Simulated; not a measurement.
def2 core potentials replace the inner electrons of Sn.

Species: C9H25N3Sn, SMILES `C[CH](C)[Sn]([N](C)C)([N](C)C)[N](C)C` (charge 0, multiplicity 1).

Q: Give a relaxed geometry from PBE0-D3(BJ)/def2-SVP run with an electronic-structure code.

A: One answer among several that fit: the end point of this relaxation, one of several conformers (outside a Z-matrix the atoms follow the SMILES, hydrogens last).
Z-matrix (Å, degrees):
```
Sn
N 1 2.0353
C 2 1.4369 1 120.22
H 3 1.1013 2 110.51 1 -23.91
H 3 1.1089 4 107.40 2 121.47
H 3 1.1126 4 107.61 5 114.35
C 2 1.4369 3 114.47 4 -178.74
H 7 1.1013 2 110.51 3 178.72
H 7 1.1089 8 107.39 2 -121.47
H 7 1.1126 8 107.61 9 -114.35
N 1 2.0458 2 101.12 3 163.42
C 11 1.4363 1 120.55 2 160.38
H 12 1.1022 11 111.19 1 -29.98
H 12 1.1087 13 106.79 11 121.27
H 12 1.1125 13 107.20 14 113.83
C 11 1.4387 12 113.73 13 179.85
H 16 1.1014 11 110.51 12 -179.99
H 16 1.1086 17 107.27 11 -121.10
H 16 1.1121 17 107.59 18 -114.52
N 1 2.0460 2 101.14 3 43.13
C 20 1.4364 1 120.51 2 -160.47
H 21 1.1022 20 111.19 1 30.24
H 21 1.1087 22 106.78 20 -121.26
H 21 1.1125 22 107.20 23 -113.82
C 20 1.4388 21 113.72 22 -179.82
H 25 1.1014 20 110.51 21 179.90
H 25 1.1085 26 107.27 20 121.08
H 25 1.1122 26 107.59 27 114.52
C 1 2.1666 2 116.56 3 -76.81
H 29 1.1035 1 106.60 2 -179.77
C 29 1.5244 30 109.38 1 118.34
H 31 1.1006 29 112.54 30 -57.48
H 31 1.1024 32 107.26 29 122.78
H 31 1.1043 32 107.64 33 114.91
C 29 1.5245 30 109.38 31 123.45
H 35 1.1006 29 112.53 30 57.59
H 35 1.1024 36 107.26 29 -122.76
H 35 1.1043 36 107.65 37 -114.91
```
